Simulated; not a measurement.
Species: U. Configuration: [Rn] 5f3 6d1 7s2 (the NIST ground configuration). Method: scalar-relativistic Kohn-Sham, r2SCAN, spin-unpolarised, spherical densities, finite nucleus; meta-GGA in the generalised Kohn-Sham scheme; Fermi nuclear charge, rms radius 5.8571 fm; computed with a radial shooting solver on a logarithmic mesh with Libxc functionals.

Local quantities along the radius. ELF = 1/(1 + alpha^2) is the electron localisation function; alpha = (tau - tau_W)/tau_unif compares the Pauli kinetic energy density with that of the uniform gas; s = |grad rho|/(2 (3 pi^2)^(1/3) rho^(4/3)) is the reduced gradient. tau is taken from the large components.

r (bohr),ELF,alpha,s
0.000883,1.000,0.02002,0.9917
0.001216,0.999,0.02312,0.8536
0.001675,0.999,0.02793,0.7550
0.002306,0.999,0.03577,0.6903
0.003176,0.998,0.04944,0.6557
0.004373,0.994,0.07542,0.6493
0.006023,0.983,0.1303,0.6705
0.008361,0.934,0.2650,0.7152
0.01151,0.740,0.5930,0.7468
0.01586,0.413,1.193,0.6556
0.02184,0.358,1.338,0.3975
0.03007,0.606,0.8070,0.2811
0.04141,0.745,0.5857,0.3723
0.05703,0.550,0.9037,0.4758
0.07853,0.355,1.347,0.2984
0.1082,0.639,0.7513,0.2269
0.1489,0.626,0.7726,0.4288
0.2051,0.304,1.515,0.2913
0.2825,0.663,0.7123,0.2009
0.389,0.614,0.7928,0.4848
0.5357,0.313,1.480,0.4241
0.7377,0.644,0.7440,0.3720
1.016,0.447,1.112,0.5798
1.41,0.450,1.105,0.5180
1.942,0.549,0.9072,0.7475
2.675,0.234,1.811,1.031
3.683,0.285,1.583,0.9632
5.072,0.538,0.9274,1.544
6.985,0.267,1.655,3.567
9.619,0.009,10.34,10.68
13.25,0.000,180.9,42.74

On this mesh the ELF has minima near r = 0.019, 0.079, 0.21, 0.54, 1.2, 3.1 bohr, which separate the shells, and maxima near 0.041 (0.74), 0.13 (0.71), 0.33 (0.72), 0.74 (0.64), 1.7 (0.56), 5.1 (0.54).

Self-consistent cycle (total energy in hartree, residual of the potential): 1: -27960.93561, 8e+00; 2: -27963.37545, 5e+00; 3: -27964.38064, 1e+00; 4: -27964.61929, 2e-01; 5: -27964.66820, 2e-02; 6: -27964.67778, 1e-03; 7: -27964.67777, 3e-04; 8: -27964.67781, 1e-04; 9: -27964.67781, 9e-06.

The run behind this took 0.14 s on one thread (processor not recorded).
